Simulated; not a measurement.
Gas-phase reaction 2 R1 → P1, each structure at its B3LYP-D3(BJ)/def2-SVP stationary point, reached from a drawn start (curvature not checked).
R1, C8H10 (SMILES CCc1ccccc1) (charge 0, multiplicity 1, Z-matrix in Å and degrees):
```
C
C 1 1.4030
H 2 1.0939 1 119.29
C 2 1.3970 3 119.72 1 -179.78
H 4 1.0930 2 119.83 3 0.05
C 4 1.3976 5 120.05 2 -179.78
H 6 1.0927 4 120.25 5 -0.05
C 6 1.3976 7 120.25 4 -179.78
H 8 1.0930 6 120.05 7 0.05
C 8 1.3970 9 119.83 6 -179.78
H 10 1.0939 8 119.72 9 -0.05
C 1 1.5112 2 120.84 3 2.68
H 12 1.1028 1 109.43 2 -33.14
H 12 1.1028 13 106.47 1 118.18
C 12 1.5349 13 109.37 14 118.08
H 15 1.1016 12 110.90 13 -178.50
H 15 1.1016 16 107.41 12 121.32
H 15 1.1018 16 108.10 17 116.42
```
P1, C16H20 (SMILES CCc1ccccc1.CCc1ccccc1) (charge 0, multiplicity 1):
```xyz
36

C      3.47599     0.62584    -2.52558
C      2.51699     0.13952    -1.43056
C      1.07051     0.43012    -1.75521
C      0.28852    -0.49931    -2.45753
C     -1.03547    -0.21251    -2.80038
C     -1.60245     1.01418    -2.44359
C     -0.83563     1.94895    -1.74209
C      0.48820     1.65807    -1.40476
H      3.38338     1.71336    -2.67474
H      4.52348     0.40474    -2.26542
H      3.25247     0.14030    -3.48874
H      2.64859    -0.94531    -1.28356
H      2.77936     0.61806    -0.47344
H      0.72292    -1.46442    -2.73307
H     -1.62945    -0.95377    -3.34045
H     -2.63953     1.23785    -2.70424
H     -1.27322     2.90626    -1.44913
H      1.08077     2.39316    -0.85303
C      1.40171     0.34268     2.18399
C      0.75010    -1.00768     1.85849
C     -0.75462    -0.96816     1.99230
C     -1.55658    -0.59701     0.90302
C     -2.94385    -0.50474     1.03338
C     -3.55534    -0.78301     2.25914
C     -2.76724    -1.15516     3.35217
C     -1.37934    -1.24536     3.21739
H      1.16567     0.65605     3.21338
H      2.49818     0.29297     2.08524
H      1.02975     1.12543     1.50503
H      1.01687    -1.30087     0.83026
H      1.16064    -1.78352     2.52633
H     -1.08853    -0.38004    -0.05710
H     -3.54704    -0.21503     0.16918
H     -4.64107    -0.71357     2.36249
H     -3.23582    -1.37908     4.31401
H     -0.76902    -1.53892     4.07674
```

P less R. No zero-point or thermal terms. One arrangement of each flexible species, with no search for the lowest. No counterpoise correction.

Codes used: unnamed code (Gaussian basis) for Hartree–Fock, density functionals and correlated methods. All values are computed, each at the level named.

Total energies in hartree:

```csv
structure,PBE/def2-TZVPP,PBE0/def2-TZVPP,wB97M-V/def2-TZVPP
R1,-310.566577,-310.607029,-310.841552
P1,-621.133301,-621.214552,-621.690975
```

Q: Work out the reaction energy at each level in meV (1 hartree = 27211.38625 meV), and say how far PBE/def2-TZVPP lies from wB97M-V/def2-TZVPP.

A: 
- PBE/def2-TZVPP: (-621.133301) − 2 × (-310.566577) = -0.000147 hartree = -4.0 meV
- PBE0/def2-TZVPP: (-621.214552) − 2 × (-310.607029) = -0.000494 hartree = -13.4 meV
- wB97M-V/def2-TZVPP: (-621.690975) − 2 × (-310.841552) = -0.007871 hartree = -214.2 meV
PBE/def2-TZVPP less wB97M-V/def2-TZVPP: 210.2 meV. wB97M-V/def2-TZVPP is the level counted from, a functional with errors of its own; no coupled-cluster or measured value stands here.

The program is a first-principles code.
